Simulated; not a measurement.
`C#[C][Hf]([OH])([F])[F]` + H₂O → `[OH][Hf]([OH])([F])[F]` + `C#C`  (formal hydrolysis of the Hf–C bond)

Isolated molecules relaxed with PBE0-D4/def2-TZVP; ΔE leaves out vibrations. CCSD(T)/CBS adds triple-zeta CCSD(T) − MP2 to the extrapolated MP2 energy (def2 sets, frozen cores). This one scheme is used for every species. DFT in def2-TZVPP. def2 core potentials past Kr. For Hf outer-core shells are correlated without core-valence functions, which leaves a few kJ/mol of doubt a bond. Each species was taken in one conformer, which may not be the lowest.

`C#[C][Hf]([OH])([F])[F]`:

```xyz
8

C    -1.783    0.492   -1.712
C    -0.969    0.370   -0.819
Hf    0.478    0.191    0.807
O     1.545   -1.347    0.490
F    -0.461    0.029    2.455
F     1.556    1.759    0.851
H    -2.498    0.600   -2.496
H     2.132   -2.093    0.425
```

H₂O:

Z-matrix (Å, degrees):
```
O
H 1 0.960
H 1 0.960 2 105.1
```

`[OH][Hf]([OH])([F])[F]`:

```xyz
7

O     0.889    1.441    0.020
Hf    0.232   -0.335   -0.235
O    -1.478   -0.592    0.578
F     0.090   -0.685   -2.113
F     1.477   -1.577    0.521
H     1.111    2.346    0.211
H    -2.321   -0.599    1.018
```

`C#C`:

Cartesian coordinates in Å:
```
C -0.510 -0.067 0.306
C 0.510 0.067 -0.306
H -1.417 -0.187 0.851
H 1.417 0.187 -0.851
```

```
                  species  BHLYP-D4 energy (Eh)
`C#[C][Hf]([OH])([F])[F]`            -400.44819
                      H₂O             -76.42330
 `[OH][Hf]([OH])([F])[F]`            -399.59812
                    `C#C`             -77.31199
```

(1) Work out ΔE.

(2) What do rigid-rotor, harmonic-oscillator terms from PBE0-D4/def2-TZVP frequencies (298.15 K, 1 bar) make of the CCSD(T)/CBS value? (Best estimate.)

Largest T1 diagnostic among the species: 0.016.

Answers

(1) ΔE = (-399.59812) + (-77.31199) − (-400.44819) − (-76.42330) = -0.03862 Eh = -1.05 eV. CCSD(T)/CBS gives -0.98 eV.

(2) The program gave: ΔZPE = -0.02 eV, ΔH = -1.01 eV, ΔS = -11 J/(mol·K), ΔG = -0.97 eV.

At CCSD(T), def2-SVP lies −0.17 eV from the extrapolated value and def2-TZVPP +0.03 eV. In def2-TZVPP, CCSD(T) changes the Hartree–Fock value by +0.12 eV (the triples alone add +0.03 eV) and MP2 changes it by +0.11 eV.

Wall times of runs on species here (3 to 8 atoms): PBE0-D4/def2-TZVPP single point (4 runs), 0.2 to 2.8 s each; BHLYP-D4/def2-TZVPP single point (4 runs), 0.25 to 3 s each; CCSD(T)/def2-SVP single point (4 runs), 0.15 to 13 s each; PBE0-D4/def2-TZVP relaxation (4 runs), 0.8 to 40 s each; PBE0-D4/def2-TZVP vibrational analysis (4 runs), 0.8 s to 1.8 min each; CCSD(T)/def2-TZVPP single point (4 runs), 0.3 s to 4.4 min each. They ran on 2 to 4 threads of Arm Neoverse V1 or Arm Neoverse V2 (where recorded). Some hosts were shared with other jobs. The program was a development build.
